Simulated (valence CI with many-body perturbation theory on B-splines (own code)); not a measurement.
Basis-set convergence for Lr XCIX

Calculated by configuration interaction combined with many-body perturbation theory (CI+MBPT): three valence electrons over a frozen Dirac-Fock core [He], radial functions for each j: 9 s, 9 p, 8 d, 6 f, 3 g, 1 h, with the one-electron correlation potential Σ1, the two-electron term Σ2, the three-electron term Σ3, Breit, model QED; selected CI, second order for the rest, scaled by the run's own slope (own B-spline code, finite nucleus).

The last digits are not significant, and no measured levels were compared; by estimate large intervals hold to a few tenths of a per cent, small ones and those within an open d or f shell to about a per cent.

The reference run has the lowest level (2s^2 2p1/2) J=1/2 and an ionisation energy of 42270.6 eV. Its largest variational space holds 8432 state functions.

Levels are named by their leading jj configuration (3d3/2^4 stands for four electrons in 3d with j = 3/2), which in mixed levels can hold well under half, so a name can repeat and another be missing. Letters in brackets count levels of one name in rising energy.

Changed runs:
A. basis 6 s, 6 p, 5 d, 3 f, 1 g
B. basis 5 s, 5 p, 4 d, 2 f

Excitation energies of the reference run in × 10³ cm⁻¹, and shifts in cm⁻¹:

```csv
Level,Reference,A,B
(2s 2p1/2^2) J=1/2,3965.1,-287,-1022
(2s^2 2p3/2) J=3/2,58443,+466,+290
(2s 2p1/2 2p3/2) J=3/2 [a],61190,+157,-806
(2s 2p1/2 2p3/2) J=5/2,61515,+957,+429
(2s 2p1/2 2p3/2) J=3/2 [b],62556,+720,+363
(2s 2p1/2 2p3/2) J=1/2,62584,+660,+72
(2p1/2^2 2p3/2) J=3/2,66566,-168,-1257
(2s 2p3/2^2) J=5/2,119822,+836,-71
(2s 2p3/2^2) J=1/2,121265,+597,-115
(2s 2p3/2^2) J=3/2,121277,+880,+324
(2p1/2 2p3/2^2) J=3/2,124307,+429,-807
(2p1/2 2p3/2^2) J=5/2,124436,+821,+0.8
Ionisation energy (eV),42270.6,+0.072,-0.0048
```

Cost: 3 timed runs behind this took 5.8 to 16 s of wall time each, on one thread of Arm Neoverse N1. The hosts were shared with other jobs.
